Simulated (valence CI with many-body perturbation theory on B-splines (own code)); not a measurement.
# Forbidden lines of Md LXXXVII

Computed by relativistic CI+MBPT: five valence electrons over a frozen Dirac-Fock core [Ne], radial functions for each j: 11 s, 11 p, 10 d, 8 f, 5 g, 2 h, with the one-electron correlation potential Σ1, the two-electron term Σ2, the three-electron term Σ3, Breit, model QED; selected CI, second order for the rest, scaled by the run's own slope (own B-spline code, finite nucleus).

No measured spectrum was set against this ion. As an estimate, large intervals hold to a few tenths of a per cent, small ones and those within an open d or f shell to about a per cent. Among the levels kept, up to 3500 cm⁻¹ of a level comes from second order outside the variational space, and about a tenth of that is noise between levels of different J, which matters for small intervals.

Lines 1 to 48 of 48 in falling wavelength, among levels below 335.99 Ry, chosen from the decays that carry over 1 % of a level's rate. Wavelengths and rates use the calculated energies. Electric multipoles are in the length gauge, E1 and E2 with the static RPA response of the core. Weak lines are less certain than strong ones. Lines between different terms over intervals too small for the method are left out, as are lines whose strength nearly cancels.

Levels are named by their leading jj configuration (3d3/2^4 stands for four electrons in 3d with j = 3/2), which in mixed levels can hold well under half, so a name can repeat and another be missing. Letters in brackets count levels of one name in rising energy.

```
λ vac (nm)                               Upper                               Lower  Type   A (s⁻¹)  Branch %
     3.630      (3s^2 3p1/2 3p3/2 3d5/2) J=9/2      (3s^2 3p1/2 3p3/2 3d3/2) J=7/2    M1  2.24e+08      10.7
    0.7596          (3s^2 3p3/2^2 3d5/2) J=7/2  (3s^2 3p1/2 3p3/2 3d5/2) J=7/2 [b]    M1  3.51e+09       3.0
    0.7588          (3s^2 3p3/2^2 3d5/2) J=9/2  (3s^2 3p1/2 3p3/2 3d5/2) J=7/2 [b]    M1  1.12e+10      10.9
    0.7583  (3s^2 3p1/2 3p3/2 3d5/2) J=7/2 [a]          (3s^2 3p1/2^2 3d5/2) J=5/2    M1  2.29e+10      80.6
    0.7503      (3s^2 3p1/2 3p3/2 3d5/2) J=9/2          (3s^2 3p1/2^2 3d5/2) J=5/2    E2  1.87e+09      89.2
    0.7488  (3s^2 3p1/2 3p3/2 3d3/2) J=5/2 [a]          (3s^2 3p1/2^2 3d3/2) J=3/2    M1  1.29e+10      31.9
    0.7488  (3s^2 3p1/2 3p3/2 3d3/2) J=5/2 [a]          (3s^2 3p1/2^2 3d3/2) J=3/2    E2  9.15e+08       2.3
    0.7487  (3s^2 3p1/2 3p3/2 3d5/2) J=3/2 [a]          (3s^2 3p1/2^2 3d5/2) J=5/2    M1  1.38e+10       1.0
    0.7466          (3s^2 3p3/2^2 3d5/2) J=7/2  (3s^2 3p1/2 3p3/2 3d5/2) J=5/2 [a]    M1  1.90e+10      16.5
    0.7464  (3s^2 3p1/2 3p3/2 3d5/2) J=5/2 [a]          (3s^2 3p1/2^2 3d5/2) J=5/2    M1  1.48e+10       1.3
    0.7458          (3s^2 3p1/2 3p3/2^2) J=3/2          (3s^2 3p1/2^2 3p3/2) J=3/2    M1  3.92e+10      97.4
    0.7458          (3s^2 3p1/2 3p3/2^2) J=3/2          (3s^2 3p1/2^2 3p3/2) J=3/2    E2  1.01e+09       2.5
    0.7452  (3s^2 3p1/2 3p3/2 3d3/2) J=1/2 [a]          (3s^2 3p1/2^2 3d3/2) J=3/2    M1  1.99e+10       1.8
    0.7444      (3s^2 3p3/2^2 3d5/2) J=5/2 [a]  (3s^2 3p1/2 3p3/2 3d5/2) J=3/2 [b]    M1  1.41e+10      14.3
    0.7442          (3s^2 3p3/2^2 3d5/2) J=7/2  (3s^2 3p1/2 3p3/2 3d5/2) J=3/2 [a]    E2  1.31e+09       1.1
    0.7438                (3s^2 3p3/2^3) J=3/2          (3s^2 3p1/2 3p3/2^2) J=1/2    M1  9.80e+09       5.3
    0.7427          (3s^2 3p3/2^2 3d5/2) J=7/2      (3s^2 3p1/2 3p3/2 3d5/2) J=9/2    M1  4.60e+09       4.0
    0.7427          (3s^2 3p3/2^2 3d5/2) J=7/2      (3s^2 3p1/2 3p3/2 3d5/2) J=9/2    E2  1.69e+09       1.5
    0.7419          (3s^2 3p3/2^2 3d5/2) J=9/2      (3s^2 3p1/2 3p3/2 3d5/2) J=9/2    M1  1.62e+10      15.7
    0.7419          (3s^2 3p3/2^2 3d5/2) J=9/2      (3s^2 3p1/2 3p3/2 3d5/2) J=9/2    E2  1.89e+09       1.8
    0.7414      (3s^2 3p1/2 3p3/2 3d3/2) J=7/2          (3s^2 3p1/2^2 3d3/2) J=3/2    E2  2.13e+09      26.4
    0.7390          (3s^2 3p1/2 3p3/2^2) J=5/2          (3s^2 3p1/2^2 3p3/2) J=3/2    M1  6.56e+09      24.9
    0.7390          (3s^2 3p1/2 3p3/2^2) J=5/2          (3s^2 3p1/2^2 3p3/2) J=3/2    E2  3.60e+09      13.6
    0.7359          (3s^2 3p3/2^2 3d5/2) J=1/2  (3s^2 3p1/2 3p3/2 3d5/2) J=3/2 [a]    M1  3.56e+10       3.7
    0.7350          (3s^2 3p3/2^2 3d5/2) J=7/2  (3s^2 3p1/2 3p3/2 3d5/2) J=7/2 [a]    M1  1.26e+10      10.9
    0.7343          (3s^2 3p3/2^2 3d5/2) J=9/2  (3s^2 3p1/2 3p3/2 3d5/2) J=7/2 [a]    M1  1.24e+10      12.1
    0.7343          (3s^2 3p3/2^2 3d5/2) J=9/2  (3s^2 3p1/2 3p3/2 3d5/2) J=7/2 [a]    E2  1.58e+09       1.5
    0.7333                (3s^2 3p3/2^3) J=3/2          (3s^2 3p1/2 3p3/2^2) J=5/2    M1  1.02e+10       5.5
    0.7333                (3s^2 3p3/2^3) J=3/2          (3s^2 3p1/2 3p3/2^2) J=5/2    E2  5.63e+09       3.0
    0.7286          (3s^2 3p1/2 3p3/2^2) J=1/2          (3s^2 3p1/2^2 3p3/2) J=3/2    M1  2.05e+10      83.3
    0.7286          (3s^2 3p1/2 3p3/2^2) J=1/2          (3s^2 3p1/2^2 3p3/2) J=3/2    E2  2.74e+09      11.1
    0.7267                (3s^2 3p3/2^3) J=3/2          (3s^2 3p1/2 3p3/2^2) J=3/2    M1  4.10e+10      22.2
    0.7261      (3s^2 3p3/2^2 3d5/2) J=5/2 [a]  (3s^2 3p1/2 3p3/2 3d5/2) J=5/2 [a]    M1  2.67e+09       2.7
    0.7239      (3s^2 3p3/2^2 3d5/2) J=5/2 [a]  (3s^2 3p1/2 3p3/2 3d5/2) J=3/2 [a]    M1  3.33e+09       3.4
    0.7224      (3s^2 3p3/2^2 3d5/2) J=5/2 [a]      (3s^2 3p1/2 3p3/2 3d5/2) J=9/2    E2  2.61e+09       2.6
    0.7152      (3s^2 3p3/2^2 3d5/2) J=5/2 [a]  (3s^2 3p1/2 3p3/2 3d5/2) J=7/2 [a]    M1  2.14e+10      21.7
    0.5395  (3s 3p1/2^2 3p3/2 3d3/2) J=5/2 [a]          (3s^2 3p1/2^2 3p3/2) J=3/2    E2  4.48e+09       1.8
    0.5369          (3s 3p1/2^2 3d3/2^2) J=3/2          (3s^2 3p1/2^2 3d3/2) J=3/2    E2  3.93e+09       2.2
    0.5355      (3s 3p1/2^2 3p3/2 3d3/2) J=7/2          (3s^2 3p1/2^2 3p3/2) J=3/2    E2  7.29e+09       3.5
    0.5332          (3s 3p1/2^2 3d3/2^2) J=5/2          (3s^2 3p1/2^2 3d3/2) J=3/2    E2  1.51e+10       6.7
    0.5258          (3s 3p1/2^2 3d3/2^2) J=1/2          (3s^2 3p1/2^2 3d3/2) J=3/2    E2  1.12e+10       5.5
    0.4600  (3s 3p1/2^2 3d3/2 3d5/2) J=5/2 [b]          (3s^2 3p1/2^2 3d3/2) J=3/2    E2  2.39e+10       1.4
    0.4597          (3s 3p1/2^2 3d5/2^2) J=7/2          (3s^2 3p1/2^2 3d5/2) J=5/2    E2  5.03e+10       1.6
    0.4586  (3s 3p1/2^2 3d3/2 3d5/2) J=7/2 [b]          (3s^2 3p1/2^2 3d3/2) J=3/2    E2  2.87e+10       1.6
    0.4582          (3s 3p1/2^2 3d5/2^2) J=3/2          (3s^2 3p1/2^2 3d5/2) J=5/2    E2  4.24e+10       1.2
    0.4578  (3s 3p1/2^2 3d3/2 3d5/2) J=3/2 [b]          (3s^2 3p1/2^2 3d3/2) J=3/2    E2  2.88e+10       1.6
    0.4570      (3s 3p1/2^2 3p3/2 3d5/2) J=1/2          (3s^2 3p1/2^2 3p3/2) J=3/2    E2  2.74e+10       1.4
    0.4563      (3s 3p1/2^2 3d3/2 3d5/2) J=1/2          (3s^2 3p1/2^2 3d3/2) J=3/2    E2  3.27e+10       1.7
```

Run time: the run behind this needed 2.5 min on one thread of Arm Neoverse V1. The host was shared, so the time is rough.
